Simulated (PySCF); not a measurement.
# Property card for Cu(SMe2)(vinyl) (`C=[CH][Cu]<-[S](C)C`)

Cu(SMe2)(vinyl), C4H9CuS (singlet state).
Geometry (PBE0-D3(BJ)/def2-SVP, Å), atoms numbered from 1 in this order:
```
atom  x, y, z in Å
Cu1    0.1430    0.4492   -0.7028
S2     0.1344    0.3743    1.5437
C3     1.1309   -1.0896    1.9059
C4    -1.5222   -0.2469    1.9186
H5     0.8019   -1.9488    1.3058
H6     1.0751   -1.3232    2.9787
H7     2.1674   -0.8419    1.6429
H8    -1.7580   -1.1303    1.3099
H9    -1.5987   -0.4830    2.9892
H10   -2.2269    0.5587    1.6744
C11    0.1246    0.4828   -2.5967
C12    0.4615    1.5344   -3.3612
H13   -0.1884   -0.4099   -3.1651
H14    0.7930    2.4917   -2.9377
H15    0.4294    1.5064   -4.4616
```

From PBE0-D3(BJ)/def2-SVP geometry optimisation, gas phase (PySCF):

| Quantity | Value |
| --- | --- |
| Rotational constants A, B, C | 5.509, 0.936, 0.874 GHz |

wB97X-D/def2-SVPD ground state and vertical TDDFT (core frozen in the response) (PySCF):

| Quantity | Value |
| --- | --- |
| Dipole moment | 6.74 D |
| HOMO energy | -7.58 eV |
| LUMO energy | 1.15 eV |
| HOMO–LUMO gap | 8.73 eV |
| Lowest singlet excitation | 4.51 eV (275 nm, f = 0.044) |
| Lowest triplet excitation (Tamm–Dancoff) | 4.12 eV |
| Static isotropic polarisability | 98.8 au |
| Electronic spatial extent ⟨r²⟩ about the centre of nuclear charge | 1376 bohr² |

**B3LYP/pcSseg-1 (pcSseg-2 on Cu) ground state and GIAO shieldings, non-relativistic (PySCF)**

| Quantity | Value |
| --- | --- |
| 13C chemical shifts (computed TMS as zero) by class | 161.9 (C11), 138.5 (C12), 23.7 (C3/C4) ppm |
| 1H chemical shifts (computed TMS as zero) by class | 6.46 (H13), 6.19 (H15), 5.65 (H14), 2.20 (H5/H6/H7/H8/H9/H10) ppm |

Monoisotopic mass from the formula: 151.9721 u.

The principal polarisabilities are 81.2, 87.5 and 127.7 au; their mean is the isotropic value. S1 lies 4.22 eV below the HOMO–LUMO gap; its leading configuration is HOMO→LUMO, weight 0.85. With B = h/(8π²I), that is 505.379 GHz u Å² over I, the principal moments of inertia are 91.7, 540.1 and 578.0 u Å² (most abundant isotopes). The 15 singlets span 4.51 to 6.15 eV, and their oscillator strengths add up to 0.46.

 NMR classes are plain means over equivalent atoms (diastereotopic ones count apart unless rotation or inversion swaps them), as if these changed places fast; in this geometry the members of some classes differ.

Wall time of the runs with 15 atoms in the input: B3LYP/pcSseg-1 Cu:pcSseg-2 NMR shielding, 41 s; TDDFT wB97X-D/def2-SVPD, 85 s; PBE0-D3(BJ)/def2-SVP geometry optimisation, 98 s. They ran on one thread of Intel Xeon Platinum 8259CL. Each time covers all that its run computed. The hosts were shared, so the times are rough.
